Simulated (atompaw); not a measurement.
## Mn PAW (atompaw): all-electron and pseudo phase curves

```
Element                 : Mn (Z = 25)
Generator               : atompaw 4.2.0.5
Type                    : PAW
Functional              : PBE
Relativity              : scalar-relativistic
Frozen core             : [Ar]
Valence charge          : 7
Reference configuration : 3d5 4s1 4p0 (charge +1)
Partial waves           : 4s (bound): rc 2.35 bohr; 4s channel at 2.4 Ry: rc 2.65 bohr; 4p (bound, empty): rc 2.65 bohr; 4p channel at -0.2 Ry: rc 2.65 bohr; 3d (bound): rc 1.40 bohr; 3d channel at 1.25 Ry: rc 1.40 bohr
Local potential         : bessel scheme, radius 1.90 bohr
Core correction         : smooth core density matched at 2.30 bohr
Augmentation charge     : sinc compensation charge, radius 2.45 bohr; PAW radius 2.65 bohr; waves and projectors: custom polynom2 7 10 vanderbiltortho
```

The phase is arctan(r·u′/u) with u = r·R(r), unwrapped; energies in Ry, scanned from -3 to 5 Ry. A pole is an energy at which the radial function vanishes at the test radius. The pseudo phase is shifted by a multiple of π to meet the all-electron one at the reference energy, and phase errors are pseudo minus all-electron; the curves can meet again beyond the range given. Levels narrower than the energy grid can be missing from the lists of poles.

Q: For each channel, where are the poles, and over which energies does the pseudopotential scatter like the atom?

A:

```json
{"channel": "s", "radius (bohr)": "2.65", "reference energy (Ry)": "-0.87", "poles, all-electron": "0.90", "poles, pseudo": "0.89, 4.62", "unbroken range about the reference energy with phases within 0.05 rad": "below 3.5", "phase error 1 Ry above the reference energy (rad)": "-0.002"}
{"channel": "p", "radius (bohr)": "2.65", "reference energy (Ry)": "-0.53", "poles, all-electron": "1.84", "poles, pseudo": "1.81", "unbroken range about the reference energy with phases within 0.05 rad": "below 3.3", "phase error 1 Ry above the reference energy (rad)": "-0.000"}
{"channel": "d", "radius (bohr)": "2.65", "reference energy (Ry)": "-1.10", "poles, all-electron": "-0.97, 3.46", "poles, pseudo": "-0.97, 3.53", "unbroken range about the reference energy with phases within 0.05 rad": "the whole range", "phase error 1 Ry above the reference energy (rad)": "+0.001"}
```

Phases in the d channel:

```tsv
E (Ry)	all-electron	pseudo
-3.00	1.333	1.334
-2.76	1.320	1.321
-2.52	1.305	1.305
-2.28	1.284	1.285
-2.04	1.257	1.258
-1.80	1.216	1.217
-1.56	1.139	1.140
-1.32	0.879	0.880
-1.08	-1.235	-1.235
-0.84	-1.703	-1.703
-0.60	-1.819	-1.818
-0.36	-1.896	-1.895
-0.12	-1.973	-1.972
0.12	-2.070	-2.069
0.36	-2.210	-2.209
0.60	-2.439	-2.438
0.84	-2.836	-2.835
1.08	-3.406	-3.405
1.32	-3.894	-3.894
1.56	-4.185	-4.184
1.80	-4.353	-4.352
2.04	-4.459	-4.458
2.28	-4.532	-4.530
2.52	-4.585	-4.582
2.76	-4.627	-4.623
3.00	-4.660	-4.656
3.24	-4.689	-4.683
3.48	-4.715	-4.708
3.72	-4.738	-4.729
3.96	-4.761	-4.750
4.20	-4.783	-4.769
4.44	-4.806	-4.788
4.68	-4.831	-4.808
4.92	-4.859	-4.829
```

The atompaw run behind this took 2 s of wall time on one thread (processor not recorded).
